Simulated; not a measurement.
Reactions of C2H8Cl2GeSi (`Cl[SiH](Cl)C[CH2][GeH3]`).

Gas-phase electronic energies from the program, PBE0-D4/def2-TZVP geometries. CBS: MP2 limit from def2 TZ/QZ plus the TZ coupled-cluster correction, frozen cores. This one scheme is used for every species. Functionals use def2-TZVPP. B3LYP here is the variant with VWN-RPA as its local correlation; programs differ in this. For Ge outer-core shells are correlated without core-valence functions, which leaves a few kJ/mol of doubt a bond. Scalar relativity is left out up to krypton. One conformer a species, not always the lowest.

| reaction | ωB97M-V (kcal/mol) | B3LYP-D4 (kcal/mol) | r2SCAN-D4 (kcal/mol) |
| --- | --- | --- | --- |
| `Cl[SiH](Cl)C[CH2][GeH3]` → `Cl[Si]Cl` + `C[CH2][GeH3]` | 33.9 | 32.5 | 37.7 |
| `Cl[SiH](Cl)C[CH2][GeH3]` + `[AlH2][SiH3]` → `[SiH3][AlH][GeH3]` + `CC[SiH](Cl)Cl` | -12.7 | -13.7 | -15.0 |
| `Cl[SiH](Cl)C[CH2][GeH3]` + H₂ → `C[CH2][GeH3]` + `Cl[SiH2]Cl` | -3.0 | -3.5 | -3.0 |
| `Cl[SiH](Cl)C[CH2][GeH3]` + NH₃ → `NC[SiH](Cl)Cl` + `[CH3][GeH3]` | 8.1 | 7.5 | 7.4 |

Q: Give the CCSD(T)/CBS values in the same order. (An estimate is asked.)

A: the program gave: 36.3, -12.8, -3.1, 9.6 kcal/mol.

Largest T1 diagnostic: 0.013, for `Cl[Si]Cl`.

Wall times of runs on species here: PBE0-D4/def2-TZVP vibrational analysis (9 runs), 0.15 s to 7.1 min each. They ran on 2 to 4 threads of various AMD EPYC, Arm Neoverse and Intel Xeon processors (where recorded), plus one NVIDIA H100 GPU for one of the runs. Some shared hosts and GPUs; development build.
